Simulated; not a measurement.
Calculated with an electronic-structure code (gas phase, PBE0-D4/def2-TZVP geometries, no zero-point term in ΔE). CCSD(T)/CBS adds triple-zeta CCSD(T) − MP2 to the extrapolated MP2 energy (def2 sets, frozen cores). This one scheme is used for every species. DFT in def2-TZVPP. B3LYP here is the variant with VWN-RPA as its local correlation; programs differ in this. HSE06 is defined as in plane-wave codes. Elements past krypton have def2 core potentials. For Sn outer-core shells are correlated without core-valence functions, which leaves a few kJ/mol of doubt a bond. One conformer a species, not always the lowest.

Reaction (formal hydrolysis of a C–N bond): `FBN[CH2][SnH3]` + H₂O → `O[CH2][SnH3]` + `NBF`

```json
{"level": "LDA (SPW92)", "ΔE (kJ/mol)": "27.9", "difference from CCSD(T)/CBS": "-6.3"}
{"level": "PBE-D4", "ΔE (kJ/mol)": "25.7", "difference from CCSD(T)/CBS": "-8.5"}
{"level": "revPBE-D4", "ΔE (kJ/mol)": "28.1", "difference from CCSD(T)/CBS": "-6.1"}
{"level": "BLYP-D4", "ΔE (kJ/mol)": "24.0", "difference from CCSD(T)/CBS": "-10.2"}
{"level": "r2SCAN-D4", "ΔE (kJ/mol)": "24.3", "difference from CCSD(T)/CBS": "-9.9"}
{"level": "B3LYP-D4", "ΔE (kJ/mol)": "25.6", "difference from CCSD(T)/CBS": "-8.6"}
{"level": "r2SCAN0-D4", "ΔE (kJ/mol)": "26.8", "difference from CCSD(T)/CBS": "-7.4"}
{"level": "HSE06-D4", "ΔE (kJ/mol)": "27.9", "difference from CCSD(T)/CBS": "-6.3"}
{"level": "BHLYP-D4", "ΔE (kJ/mol)": "26.5", "difference from CCSD(T)/CBS": "-7.7"}
{"level": "CAM-B3LYP-D4", "ΔE (kJ/mol)": "24.6", "difference from CCSD(T)/CBS": "-9.6"}
{"level": "ωB97M-V", "ΔE (kJ/mol)": "25.8", "difference from CCSD(T)/CBS": "-8.4"}
{"level": "B2PLYP", "ΔE (kJ/mol)": "24.4", "difference from CCSD(T)/CBS": "-9.8"}
{"level": "PBE-QIDH", "ΔE (kJ/mol)": "30.1", "difference from CCSD(T)/CBS": "-4.1"}
{"level": "PBE", "ΔE (kJ/mol)": "21.1", "difference from CCSD(T)/CBS": "-13.1"}
{"level": "revPBE", "ΔE (kJ/mol)": "18.1", "difference from CCSD(T)/CBS": "-16.1"}
{"level": "BLYP", "ΔE (kJ/mol)": "14.9", "difference from CCSD(T)/CBS": "-19.3"}
{"level": "r2SCAN", "ΔE (kJ/mol)": "22.9", "difference from CCSD(T)/CBS": "-11.3"}
{"level": "PBE0", "ΔE (kJ/mol)": "23.9", "difference from CCSD(T)/CBS": "-10.3"}
{"level": "B3LYP", "ΔE (kJ/mol)": "18.3", "difference from CCSD(T)/CBS": "-15.9"}
{"level": "r2SCANh", "ΔE (kJ/mol)": "23.8", "difference from CCSD(T)/CBS": "-10.4"}
{"level": "r2SCAN0", "ΔE (kJ/mol)": "25.0", "difference from CCSD(T)/CBS": "-9.2"}
{"level": "HSE06", "ΔE (kJ/mol)": "23.9", "difference from CCSD(T)/CBS": "-10.3"}
{"level": "BHLYP", "ΔE (kJ/mol)": "20.4", "difference from CCSD(T)/CBS": "-13.8"}
{"level": "CAM-B3LYP", "ΔE (kJ/mol)": "20.1", "difference from CCSD(T)/CBS": "-14.1"}
{"level": "LC-ωPBE", "ΔE (kJ/mol)": "24.1", "difference from CCSD(T)/CBS": "-10.1"}
{"level": "RPA@PBE/def2-TZVPP", "ΔE (kJ/mol)": "29.3", "difference from CCSD(T)/CBS": "-4.9"}
{"level": "HF/def2-SVP", "ΔE (kJ/mol)": "15.4", "difference from CCSD(T)/CBS": "-18.8"}
{"level": "MP2/def2-SVP", "ΔE (kJ/mol)": "30.2", "difference from CCSD(T)/CBS": "-4.0"}
{"level": "CCSD/def2-SVP", "ΔE (kJ/mol)": "25.5", "difference from CCSD(T)/CBS": "-8.7"}
{"level": "CCSD(T)/def2-SVP", "ΔE (kJ/mol)": "26.6", "difference from CCSD(T)/CBS": "-7.6"}
{"level": "HF/def2-TZVPP", "ΔE (kJ/mol)": "16.8", "difference from CCSD(T)/CBS": "-17.4"}
{"level": "MP2/def2-TZVPP", "ΔE (kJ/mol)": "36.3", "difference from CCSD(T)/CBS": "2.1"}
{"level": "SCS-MP2/def2-TZVPP", "ΔE (kJ/mol)": "31.3", "difference from CCSD(T)/CBS": "-2.9"}
{"level": "CCSD/def2-TZVPP", "ΔE (kJ/mol)": "29.8", "difference from CCSD(T)/CBS": "-4.4"}
{"level": "CCSD(T)/def2-TZVPP", "ΔE (kJ/mol)": "31.3", "difference from CCSD(T)/CBS": "-2.9"}
{"level": "HF/def2-QZVPP", "ΔE (kJ/mol)": "17.3", "difference from CCSD(T)/CBS": "-16.9"}
{"level": "MP2/def2-QZVPP", "ΔE (kJ/mol)": "38.2", "difference from CCSD(T)/CBS": "4.0"}
{"level": "HF/CBS(def2)", "ΔE (kJ/mol)": "17.3", "difference from CCSD(T)/CBS": "-16.9"}
{"level": "MP2/CBS(def2)", "ΔE (kJ/mol)": "39.2", "difference from CCSD(T)/CBS": "5.0"}
{"level": "CCSD/CBS(def2)", "ΔE (kJ/mol)": "32.7", "difference from CCSD(T)/CBS": "-1.5"}
{"level": "CCSD(T)/CBS", "ΔE (kJ/mol)": "34.2", "difference from CCSD(T)/CBS": "0"}
```

Task: What do rigid-rotor, harmonic-oscillator terms from PBE0-D4/def2-TZVP frequencies (298.15 K, 1 bar) make of the CCSD(T)/CBS value? (Best estimate.)

Result: the program gave: ΔZPE = +3.8 kJ/mol, ΔH = +35.2 kJ/mol, ΔS = 15 J/(mol·K), ΔG = +30.6 kJ/mol. Modes under 50 cm⁻¹ make the entropy rough.

Largest T1 diagnostic among the species: 0.013.

Leaving LDA and LC-ωPBE aside and taking each functional with its dispersion term where it has one, the values, not all of them listed here, spread over 7.7 kJ/mol, from B97M-V to PBE-QIDH. LDA lies +6.9 kJ/mol from PBE without D4. The D4 term adds +7.3 kJ/mol with B3LYP and +4.2 kJ/mol with PBE0; it sums over pairs of atoms, weighted by their polarisabilities, and B3LYP, whose exchange is more repulsive, gets the larger term. At CCSD(T), def2-SVP lies −7.6 kJ/mol from the extrapolated value and def2-TZVPP −2.9 kJ/mol.

CCSD(T)/CBS has its own doubt, a few kJ/mol and more with outer-core shells, so smaller differences from it don't rank the levels.

Wall-clock times of runs on species here (3 to 12 atoms): HSE06-D4/def2-TZVPP single point, 0.55 s on 2 threads; BHLYP-D4/def2-TZVPP single point (4 runs), 0.25 to 3.8 s each on 2 to 4 threads; CCSD(T)/def2-SVP single point (4 runs), 0.15 to 14 s each on 2 to 4 threads; LC-wPBE/def2-TZVPP single point (2 runs), 2.4 to 3.8 s each on 2 to 4 threads; PBE0-D4/def2-TZVP relaxation (4 runs), 0.8 to 98 s each on 2 to 4 threads; CCSD(T)/def2-QZVPP single point (2 runs), 1.4 s to 2.8 min each on 2 threads. They ran on Arm Neoverse N1 or Intel Xeon at 2.6 GHz (where recorded). Some hosts were shared with other jobs. The program was a development build.
